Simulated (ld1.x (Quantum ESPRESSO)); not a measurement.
LDA (PZ) ultrasoft dataset for V (Z = 23), scalar-relativistic all-electron reference.

V, ultrasoft, made with ld1.x (Quantum ESPRESSO) 7.5 (LDA (PZ), scalar-relativistic). Core [Ne], reference 3s2 3p6 3d3 4s2 4p0. Waves: 3s (bound): rcut 1.25, rcutus 1.35 bohr; 4s (bound): rcut 1.25, rcutus 1.35 bohr; 3p (bound): rcut 1.40, rcutus 1.50 bohr; 4p (bound, empty): rcut 1.40, rcutus 1.50 bohr; 3d (bound): rcut 1.90, rcutus 2.30 bohr; 3d channel at -0.05 Ry: rcut 1.90, rcutus 2.30 bohr. Local part: all-electron potential smoothed inside 2.20 bohr (lloc = -1). Core correction: none. Augmentation charge: built from norm-conserving waves at rcut, not smoothed further.

All-electron outer shells of the reference configuration (LDA (PZ), scalar-relativistic, ld1.x):

```tsv
shell	level (eV)	outermost node (bohr)	outermost maximum (bohr)
2s	-601.09	0.09	0.26
2p	-502.84	–	0.21
3s	-69.83	0.38	0.82
3p	-43.95	0.35	0.84
3d	-5.38	–	0.88
4s	-4.85	1.17	2.72
4p	-1.53	1.30	3.63
```

Question: Is the overlap operator S = 1 + Σ q|β⟩⟨β| positive definite (Bessel basis up to 400 Ry)?

Answer: Yes: its lowest eigenvalue is 0.23 (s channel).

Its largest configuration-test error is +2924 meV (3s2 3p6 3d3 4s0 4p0), which is poor. Test run stopped at test 7 of 9 (negative rho).

A Bessel basis up to 400 Ry misses an occupied level by 0.81 Ry, so cutoffs and ghosts were not judged. The potential misses its own reference levels by up to 1.2 eV, so it is not fit for use.

Timing: the calculation behind this took 3.8 s of wall time on one thread (processor not recorded).
